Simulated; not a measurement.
`[SiH3][AlH][Cl]` + `N=CF` → `N=C(F)[SiH3]` + `[AlH2][Cl]`  (formal exchange of groups at the Si–Al bond)

Calculated with an electronic-structure code (gas phase, PBE0-D4/def2-TZVP geometries, no zero-point term in ΔE). CBS: MP2 limit from def2 TZ/QZ plus the TZ coupled-cluster correction, frozen cores. This one scheme is used for every species. DFT in def2-TZVPP. Each species was taken in one conformer, which may not be the lowest.

`[SiH3][AlH][Cl]`:

Z-matrix (Å, degrees):
```
Si
Al 1 2.446
H 1 1.490 2 110.2
H 1 1.490 2 110.2 3 118.9
H 1 1.489 2 112.2 3 -120.6
Cl 2 2.104 1 116.2 3 -59.8
H 2 1.581 1 127.5 3 120.1
```

`N=CF`:

Z-matrix (Å, degrees):
```
C
N 1 1.242
F 1 1.328 2 120.0
H 1 1.092 2 129.8 3 -180.0
H 2 1.016 1 110.6 3 -180.0
```

`N=C(F)[SiH3]`:

Z-matrix (Å, degrees):
```
Si
C 1 1.900
H 1 1.482 2 109.1
H 1 1.482 2 109.0 3 -120.3
H 1 1.483 2 106.8 3 119.8
F 2 1.349 1 111.9 3 59.8
N 2 1.248 1 131.0 3 -120.2
H 7 1.016 2 111.0 1 0.0
```

`[AlH2][Cl]`:

```xyz
4

Al   -0.072    0.065    0.128
Cl    0.864   -0.785   -1.546
H    -1.200   -0.776    0.836
H     0.408    1.495    0.582
```

```
          species  PBE0-D4 energy (Eh)
`[SiH3][AlH][Cl]`           -994.22191
           `N=CF`           -193.76202
   `N=C(F)[SiH3]`           -484.33898
     `[AlH2][Cl]`           -703.63411
```

(1) Work out ΔE.

Largest T1 diagnostic among the species: 0.014.

Answers

(1) ΔE = (-484.33898) + (-703.63411) − (-994.22191) − (-193.76202) = 0.01084 Eh = +0.29 eV. CCSD(T)/CBS gives +0.18 eV.

Leaving LDA and LC-ωPBE aside and taking each functional with its dispersion term where it has one, the values, not all of them listed here, spread over 0.18 eV, from ωB97M-V to HSE06-D4. At CCSD(T), def2-SVP lies +0.05 eV from the extrapolated value and def2-TZVPP +0.02 eV.

Wall times of runs on species here (4 to 8 atoms): LC-wPBE/def2-TZVPP single point (3 runs), 0.55 to 2 s each; PBE0-D4/def2-TZVPP single point (4 runs), 0.5 to 3 s each; B97M-V/def2-TZVPP single point (4 runs), 1.6 to 11 s each; wB97M-V/def2-TZVPP single point (4 runs), 1.8 to 14 s each; PBE0-D4/def2-TZVP relaxation (4 runs), 1.8 to 20 s each; PBE0-D4/def2-TZVP vibrational analysis (4 runs), 2.9 s to 1.9 min each. They ran on 2 to 4 threads of Arm Neoverse V1 or Arm Neoverse V2 (where recorded). Some hosts were shared, and the program was a development build.
